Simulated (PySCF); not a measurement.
Choosing a molecule for a target property.

All species are isolated and taken at one optimised geometry, non-relativistic unless stated. Electronic properties by PySCF.

Dipoles, sizes and rotational constants follow the conformer. The torsions of the flexible species, by atom-mapped SMILES:
- `[CH3:1]/[CH:2]=[C:3](\[CH3:4])[C@H:5]([F:6])[C:7]#[N:8]`: C2–C3–C5–F6 10°
- `[CH2:1]=[CH:2]/[CH:3]=[CH:4]\[O:5][SiH3:6]`: C1–C2–C3–C4 180°, C3–C4–O5–Si6 180°
- `[CH3:1][S:2][CH2:3][CH2:4][CH:5]1[CH2:6][CH2:7]1`: C1–S2–C3–C4 -72°, S2–C3–C4–C5 -177°, C3–C4–C5–C6 -155°
- `[CH2:1]=[N:2][C:3](=[CH2:4])[CH2:5]/[CH:6]=[CH:7]\[F:8]`: C1–N2–C3–C4 50°, N2–C3–C5–C6 -70°, C3–C5–C6–C7 -120°
- `[CH2:1]=[CH:2][CH2:3][O:4][SiH2:5][NH2:6]`: C1–C2–C3–O4 -3°, C2–C3–O4–Si5 166°, C3–O4–Si5–N6 56°, H–N6–Si5–O4 45°, H–N6–Si5–O4 -178°

The conformers of `SC1CCCCC1` aren't listed.

Question: Wanted: electronic spatial extent ⟨r²⟩ about the centre of nuclear charge between 1050 bohr² and 1300 bohr² (PBE0/def2-SVPD) and HOMO–LUMO gap below 7 eV (PBE0/def2-SVPD), at GFN2-xTB geometries. Which candidate meets both?
A. `[SiH3]O[SiH2][SiH3]`
B. `C=C/C=C\O[SiH3]`
C. `Cc1pcpc(C#N)p1`
D. `C/C=C(\C)[C@H](F)C#N`
E. `C1(CCSC)CC1`

Answer: B. Computed values:
```
             species  electronic spatial extent ⟨r²⟩ about the centre of nuclear charge  HOMO–LUMO gap
 [SiH3]O[SiH2][SiH3]                                                         1002 bohr²        7.51 eV
C/C=C(\C)[C@H](F)C#N                                                         1089 bohr²        7.12 eV
     C=C/C=C\O[SiH3]                                                         1111 bohr²        5.60 eV
         C1(CCSC)CC1                                                         1407 bohr²        6.84 eV
      Cc1pcpc(C#N)p1                                                         1834 bohr²        4.45 eV
```

Question: Wanted: lowest singlet excitation below 5 eV (TDDFT PBE0/def2-SVPD) and static isotropic polarisability below 120 au (PBE0/def2-SVPD), at GFN2-xTB geometries. Which candidate meets both?
A. `C=CCO[SiH2]N`
B. `C=C/C=C\O[SiH3]`
C. `C=NC(=C)C/C=C\F`
D. `C1(S)CCCCC1`
E. `Cc1pcpc(C#N)p1`
F. `C/C=C(\C)[C@H](F)C#N`

Answer: C. Computed values:
| species | lowest singlet excitation | static isotropic polarisability |
| --- | --- | --- |
| Cc1pcpc(C#N)p1 | 3.41 eV | 141.8 au |
| C=NC(=C)C/C=C\F | 4.31 eV | 83.0 au |
| C=C/C=C\O[SiH3] | 5.17 eV | 87.2 au |
| C1(S)CCCCC1 | 5.47 eV | 90.6 au |
| C/C=C(\C)[C@H](F)C#N | 6.02 eV | 76.5 au |
| C=CCO[SiH2]N | 6.61 eV | 74.1 au |

Question: Wanted: smallest rotational constant between 0.7 GHz and 1 GHz (GFN2-xTB) and lowest triplet excitation (Tamm–Dancoff) below 5 eV (TDA PBE0/def2-SVPD), at GFN2-xTB geometries. Which candidate meets both?
A. `C=NC(=C)C/C=C\F`
B. `[SiH3]O[SiH2][SiH3]`
C. `C=C/C=C\O[SiH3]`
D. `C/C=C(\C)[C@H](F)C#N`
E. `CC1=PC(C#N)=PC=P1`

Answer: A. Computed values:
```csv
species,smallest rotational constant,lowest triplet excitation (Tamm–Dancoff)
CC1=PC(C#N)=PC=P1,0.568 GHz,2.43 eV
C=NC(=C)C/C=C\F,0.898 GHz,3.27 eV
C=C/C=C\O[SiH3],1.038 GHz,3.02 eV
C/C=C(\C)[C@H](F)C#N,1.132 GHz,4.32 eV
[SiH3]O[SiH2][SiH3],1.201 GHz,5.62 eV
```

Question: Wanted: HOMO energy between -7.5 eV and -7 eV (PBE0/def2-SVPD) and dipole moment below 4.5 D (PBE0/def2-SVPD), at GFN2-xTB geometries. Which candidate meets both?
A. `C/C=C(\C)[C@@H](C#N)F`
B. `C=CCO[SiH2]N`
C. `[SiH3]O[SiH2][SiH3]`
D. `C=NC(=C)C/C=C\F`
E. `C(=C/C=C)/O[SiH3]`
F. `Cc1pcpc(C#N)p1`

Answer: B. Computed values:
```
              species  HOMO energy  dipole moment
  [SiH3]O[SiH2][SiH3]     -8.07 eV         0.27 D
       Cc1pcpc(C#N)p1     -7.81 eV         5.15 D
C/C=C(\C)[C@@H](C#N)F     -7.62 eV         3.88 D
         C=CCO[SiH2]N     -7.37 eV         1.57 D
      C=NC(=C)C/C=C\F     -6.82 eV         1.93 D
    C(=C/C=C)/O[SiH3]     -6.22 eV         1.35 D
```

Timing: 8 timed runs behind this (TDDFT PBE0/def2-SVPD; inputs of 12 to 19 atoms) needed 14 s to 1.7 min of wall time each (median 36 s), on one thread of AMD EPYC 9R45 or Arm Neoverse V1 (where recorded). Some hosts were shared with other jobs, which can slow a run.
